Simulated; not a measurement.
Isolated molecules relaxed with PBE0-D4/def2-TZVP; ΔE leaves out vibrations. CCSD(T)/CBS adds triple-zeta CCSD(T) − MP2 to the extrapolated MP2 energy (def2 sets, frozen cores). Functionals use def2-TZVPP. For Br outer-core shells are correlated without core-valence functions, which leaves a few kJ/mol of doubt a bond. Scalar relativity is left out up to krypton. Each species was taken in one conformer, which may not be the lowest.

`FCBr` + `NC[SiH3]` → `FCNC[SiH3]` + HBr  (substitution at a C–Br bond)

```json
{"species": "`FCBr`", "BHLYP energy (Eh)": "-2713.28612"}
{"species": "`NC[SiH3]`", "BHLYP energy (Eh)": "-386.53357"}
{"species": "`FCNC[SiH3]`", "BHLYP energy (Eh)": "-525.08525"}
{"species": "HBr", "BHLYP energy (Eh)": "-2574.74867"}
```

Question: Work out ΔE.

Answer: ΔE = (-525.08525) + (-2574.74867) − (-2713.28612) − (-386.53357) = -0.01423 Eh = -8.9 kcal/mol. CCSD(T)/CBS gives -8.7 kcal/mol.

Largest T1 diagnostic among the species: 0.011.

At CCSD(T), def2-SVP lies −6.0 kcal/mol from the extrapolated value and def2-TZVPP −0.4 kcal/mol. From BLYP to BHLYP (50 % exact exchange), in def2-TZVPP and without D4, ΔE moves by −2.1 kcal/mol.

Wall times of runs on species here (2 to 13 atoms): CCSD(T)/def2-SVP single point (4 runs), 0.45 to 14 s each; PBE0-D4/def2-TZVP vibrational analysis (4 runs), 3.5 s to 6.8 min each. They ran on 2 to 4 threads of AMD EPYC 7R13 or Arm Neoverse V2 (where recorded). Some hosts were shared, so the times are rough. The program was a development build.
